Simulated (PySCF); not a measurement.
Isomers of C2H8OSi. Gas-phase values, no solvent. One relaxed conformer stands for each flexible species; it need not be the lowest. Strings in code marks are SMILES.

Quantity: vertical ionisation energy (energy after one electron is removed minus that of the parent at the parent's geometry), in eV.

Case: `C[SiH2]CO` (C–Si–C–O torsion 173°, Si–C–O–H torsion -54°). Geometry of `C[SiH2]CO` (neutral, multiplicity 1, Å):

```xyz
12

C     -1.6696    -0.1289    -0.1635
Si    -0.0173     0.6331     0.2754
C      1.3802    -0.6424     0.2392
O      2.6731    -0.0417     0.4120
H     -1.6434    -0.5806    -1.1581
H     -1.9445    -0.9073     0.5528
H     -2.4624     0.6226    -0.1579
H      0.3473     1.6911    -0.7139
H     -0.0711     1.2734     1.6167
H      1.3412    -1.2423    -0.6839
H      1.2678    -1.3488     1.0671
H      2.7623     0.6556    -0.2478
```

Q: Estimate the vertical ionisation energy (energy after one electron is removed minus that of the parent at the parent's geometry) that PBE-D3(BJ)/def2-TZVP // r2SCAN-D4/def2-TZVP (PySCF) returns for this input.

A: 9.38 eV.
